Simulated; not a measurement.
Reaction (adduct formation): `[CH3][Al]([CH3])[OH]` + PH₃ → `[CH3][Al-]([CH3])([OH])[PH3+]`

Calculated with an electronic-structure code (gas phase, PBE0-D4/def2-TZVP geometries, no zero-point term in ΔE). CBS: MP2 limit from def2 TZ/QZ plus the TZ coupled-cluster correction, frozen cores. This one scheme is used for every species. DFT in def2-TZVPP. HSE06 is defined as in plane-wave codes. One conformer a species, not always the lowest.

```tsv
level	ΔE (kJ/mol)	difference from CCSD(T)/CBS
LDA (SPW92)	-54.0	-13.8
BLYP-D4	-36.4	3.8
r2SCAN0-D4	-45.4	-5.2
HSE06-D4	-46.0	-5.8
PBE-QIDH	-42.2	-2.0
r2SCANh	-40.8	-0.6
HF/def2-SVP	-24.2	16.0
CCSD/def2-SVP	-33.6	6.6
HF/def2-TZVPP	-20.9	19.3
SCS-MP2/def2-TZVPP	-35.9	4.3
CCSD(T)/CBS	-40.2	0
```

Largest T1 diagnostic among the species: 0.013.

At CCSD(T), def2-SVP lies +4.4 kJ/mol from the extrapolated value and def2-TZVPP +2.3 kJ/mol. In def2-TZVPP, CCSD(T) changes the Hartree–Fock value by −17.0 kJ/mol (the triples alone add −3.2 kJ/mol) and MP2 changes it by −19.7 kJ/mol. From BLYP to BHLYP (50 % exact exchange), in def2-TZVPP and without D4, ΔE moves by −14.1 kJ/mol.

CCSD(T)/CBS has its own doubt, a few kJ/mol and more with outer-core shells, so smaller differences from it don't rank the levels.

Wall times of runs on species here (4 to 15 atoms): BLYP-D4/def2-TZVPP single point (3 runs), 0.6 to 4.6 s each; CCSD(T)/def2-TZVPP single point (3 runs), 1 s to 3.5 min each. They ran on 2 to 8 threads of AMD EPYC 7B13 (where recorded). Some hosts were shared, and the program was a development build.
